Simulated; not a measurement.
Results of a calculation; reference values are marked as such.
Isoelectronic series with 47 electrons, each ion in its NIST ground configuration. Level of theory: Dirac Kohn-Sham, PBE, spin-unpolarised, spherical densities, finite nucleus; open shells are shared between the two j in proportion to 2j + 1; Fermi nuclear charge, rms radius of each element as measured or else 0.836 A^(1/3) + 0.57 fm (a radial shooting solver on a logarithmic mesh with Libxc functionals). Total energies (hartree) and mean radii <r> (bohr) (* marks an orbital that is empty in some or all of the ions):

[
 {"ion": "Ag", "configuration": "[Kr] 4d10 5s1", "E (hartree)": "-5317.13068", "5s1/2*": "3.166", "4d5/2": "1.429", "4d3/2": "1.403"},
 {"ion": "Cs8+", "configuration": "[Kr] 4d10 5s1", "E (hartree)": "-7774.3300", "5s1/2*": "1.515", "4d5/2": "0.8209", "4d3/2": "0.8118"},
 {"ion": "Eu16+", "configuration": "[Kr] 4d10 4f1", "E (hartree)": "-10770.1113", "5s1/2*": "1.087", "4d5/2": "0.6122", "4d3/2": "0.6045"},
 {"ion": "Lu24+", "configuration": "[Kr] 4d10 4f1", "E (hartree)": "-14337.0844", "5s1/2*": "0.8506", "4d5/2": "0.4898", "4d3/2": "0.4824"},
 {"ion": "Au32+", "configuration": "[Kr] 4d10 4f1", "E (hartree)": "-18516.7847", "5s1/2*": "0.6980", "4d5/2": "0.4093", "4d3/2": "0.4019"},
 {"ion": "Fr40+", "configuration": "[Kr] 4d10 4f1", "E (hartree)": "-23366.8864", "5s1/2*": "0.5895", "4d5/2": "0.3519", "4d3/2": "0.3443"},
 {"ion": "Am48+", "configuration": "[Kr] 4d10 4f1", "E (hartree)": "-28967.7710", "5s1/2*": "0.5073", "4d5/2": "0.3087", "4d3/2": "0.3007"},
 {"ion": "Lr56+", "configuration": "[Kr] 4d10 4f1", "E (hartree)": "-35435.1608", "5s1/2*": "0.4420", "4d5/2": "0.2749", "4d3/2": "0.2665"}
]

Timing: 8 timed runs behind this took 0.16 to 0.18 s of wall time each (median 0.17 s), on one thread (processor not recorded).
